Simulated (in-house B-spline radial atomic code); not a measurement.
A calculation on Es8+ (with a hole in an inner shell): its settings, and results tabulated from the run. Level of theory: Dirac-Hartree-Fock, average of the jj configuration, Fermi nucleus of rms radius 5.85048 fm; calculated with an all-electron radial atomic-structure program (B-spline basis).

In the input, a minus or plus after the letter marks the j = l - 1/2 or j = l + 1/2 subshell.

Command:
```bash
python run_scf.py task.json out
```
Settings (nuclear radius in fm, mass in u):
```
Z                99
configuration    1s2 2s1 2p6 3s2 3p-1 3p+4 3d10 4s2 4p6 4d10 4f14 5s2 5p6 5d10 5f7 6s2 6p6
hamiltonian      dirac
method           hf
spin_polarised   False
nucleus          fermi
rms_radius       5.85048
atomic_mass      252.08298
speed_of_light   137.035999084
```

Output (hartree, bohr):
```
 radial grid: 67 intervals, B-splines of order 8, outer radius 22.069 bohr

 iter        energy (Eh)    residual
    1      -32653.380578    1.85e+00
    2      -32684.247851    8.58e-01
    3      -32698.705075    2.35e-01
    4      -32699.585464    8.48e-02
    5      -32699.645121    2.75e-02
    6      -32699.657389    9.31e-03
    7      -32699.658093    8.15e-04
    8      -32699.658102    1.45e-04
    9      -32699.658102    6.90e-06
   10      -32699.658102    3.67e-07

 total energy                    -32699.65810
 kinetic                           41298.8100
 electron-nucleus                 -85150.9075
 electron-electron                 11152.4393

 first-order corrections (not in the total)
   Gaunt                            50.8623
   retardation                      -5.3497
   frequency dependence             -1.5198
   self-energy                      43.9521
   Uehling                         -12.3252
   Wichmann-Kroll                    0.7113
   recoil                            0.0387

 orbital      occ     eigenvalue          <r>       <r^2>       <1/r>       r_max    small
 1s1/2      2.000     -5156.0999    0.0121989 0.000211401     140.558    0.007066  1.51e-01
 2s1/2      1.000     -1015.2086    0.0502313  0.00306773     36.2726     0.04316  3.64e-02
 2p1/2      2.000      -981.2569    0.0401449  0.00206587     36.2951     0.03008  3.67e-02
 2p3/2      4.000      -775.2585    0.0512339  0.00320148     24.9298     0.03986  3.01e-02
 3s1/2      2.000      -271.8858     0.130198   0.0195903     13.2445      0.1218  1.29e-02
 3p1/2      1.000      -258.1836     0.121972   0.0175231     13.0888      0.1121  1.28e-02
 3p3/2      4.000      -208.1586     0.141196   0.0232224     10.0782      0.1309  1.09e-02
 3d3/2      4.000      -184.9709     0.120907   0.0171547      9.9852     0.09974  1.08e-02
 3d5/2      6.000      -175.7144     0.126607   0.0186821     9.41474      0.1048  1.03e-02
 4s1/2      2.000       -78.7060     0.279484   0.0883314     5.70206      0.2685  4.86e-03
 4p1/2      2.000       -71.6205     0.275784   0.0868077      5.6224      0.2636  4.81e-03
 4p3/2      4.000       -57.9485     0.312007    0.110644     4.57241      0.2982  4.04e-03
 4d3/2      4.000       -46.7445     0.304356    0.106684     4.40906      0.2838  3.83e-03
 4d5/2      6.000       -44.2234     0.314883    0.113957     4.20727      0.2937  3.66e-03
 4f5/2      6.000       -29.1559      0.29587    0.101476      3.9807      0.2437  3.32e-03
 4f7/2      8.000       -28.4794     0.300636    0.104622     3.90796      0.2477  3.26e-03
 5s1/2      2.000       -22.6100     0.567207    0.359344     2.57992      0.5444  1.67e-03
 5p1/2      2.000       -19.5430     0.582423    0.380592     2.47957      0.5542  1.58e-03
 5p3/2      4.000       -15.9399     0.653897    0.479191     2.09832      0.6211  1.31e-03
 5d3/2      4.000       -11.2464     0.705143    0.562611     1.89856      0.6519  1.11e-03
 5d5/2      6.000       -10.6666     0.728962    0.600832     1.82062      0.6732  1.05e-03
 5f5/2      3.000        -5.3694     0.882092    0.899937     1.46071      0.7577  7.13e-04
 5f7/2      4.000        -5.2722       0.8967    0.929729      1.4336      0.7695  6.92e-04
 6s1/2      2.000        -6.9969      1.16895     1.51711     1.16279       1.104  4.83e-04
 6p1/2      2.000        -5.8370        1.243     1.71929     1.08546       1.166  4.34e-04
 6p3/2      4.000        -5.0126      1.39835     2.17036    0.933331       1.313  3.46e-04
```

Cost of the run: 1 s on 1 thread of Intel(R) Xeon(R) 6975P-C, on a shared host.

For the Dirac Hamiltonian the kinetic term is c α·p + (β - 1)c².
